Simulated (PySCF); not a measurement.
## Successive ionisation energies of mendelevium

Calculated with PySCF 2.14, two-component X2C-1e (Gaussian nucleus, no Breit or QED terms), each ion in its own even-tempered basis; GMP2 freezes the deep shells of the larger ions and drops the highest virtual spinors; eV.

```json
{"ion": "Md⁷⁹⁺", "configuration": "[Ar] 3d4", "GHF (spin-free)": "10767.5", "GHF (screened spin-orbit)": "10940.1", "GMP2 (screened spin-orbit)": "10941.0", "NIST": "10930 ± 140", "kind": "theoretical"}
{"ion": "Md⁸⁰⁺", "configuration": "[Ar] 3d3", "GHF (spin-free)": "10971.4", "GHF (screened spin-orbit)": "11141.6", "GMP2 (screened spin-orbit)": "11142.5", "NIST": "11130 ± 150", "kind": "theoretical"}
{"ion": "Md⁸¹⁺", "configuration": "[Ar] 3d2", "GHF (spin-free)": "11176.9", "GHF (screened spin-orbit)": "11362.9", "GMP2 (screened spin-orbit)": "11362.8", "NIST": "11350 ± 160", "kind": "theoretical"}
{"ion": "Md⁸²⁺", "configuration": "[Ar] 3d1", "GHF (spin-free)": "11370.9", "GHF (screened spin-orbit)": "11567.4", "GMP2 (screened spin-orbit)": "11567.2", "NIST": "11560 ± 170", "kind": "theoretical"}
{"ion": "Md⁸³⁺", "configuration": "[Ar]", "GHF (spin-free)": "12569.0", "GHF (screened spin-orbit)": "12144.8", "GMP2 (screened spin-orbit)": "12146.1", "NIST": "12130 ± 190", "kind": "theoretical"}
{"ion": "Md⁸⁴⁺", "configuration": "[Ne] 3s2 3p5", "GHF (spin-free)": "12744.4", "GHF (screened spin-orbit)": "12321.2", "GMP2 (screened spin-orbit)": "12322.6", "NIST": "12310 ± 200", "kind": "theoretical"}
{"ion": "Md⁸⁵⁺", "configuration": "[Ne] 3s2 3p4", "GHF (spin-free)": "12920.8", "GHF (screened spin-orbit)": "12513.9", "GMP2 (screened spin-orbit)": "12514.8", "NIST": "12500 ± 220", "kind": "theoretical"}
{"ion": "Md⁸⁶⁺", "configuration": "[Ne] 3s2 3p3", "GHF (spin-free)": "13156.3", "GHF (screened spin-orbit)": "12692.6", "GMP2 (screened spin-orbit)": "12693.5", "NIST": "12680 ± 240", "kind": "theoretical"}
{"ion": "Md⁸⁷⁺", "configuration": "[Ne] 3s2 3p2", "GHF (spin-free)": "13334.8", "GHF (screened spin-orbit)": "14585.4", "GMP2 (screened spin-orbit)": "14587.2", "NIST": "14560 ± 250", "kind": "theoretical"}
{"ion": "Md⁸⁸⁺", "configuration": "[Ne] 3s2 3p1", "GHF (spin-free)": "13514.6", "GHF (screened spin-orbit)": "14806.2", "GMP2 (screened spin-orbit)": "14805.8", "NIST": "14800 ± 300", "kind": "theoretical"}
{"ion": "Md⁸⁹⁺", "configuration": "[Ne] 3s2", "GHF (spin-free)": "15257.8", "GHF (screened spin-orbit)": "15252.7", "GMP2 (screened spin-orbit)": "15256.9", "NIST": "15200 ± 300", "kind": "theoretical"}
{"ion": "Md⁹⁰⁺", "configuration": "[Ne] 3s1", "GHF (spin-free)": "15463.7", "GHF (screened spin-orbit)": "15458.6", "GMP2 (screened spin-orbit)": "15459.6", "NIST": "15400 ± 300", "kind": "theoretical"}
```
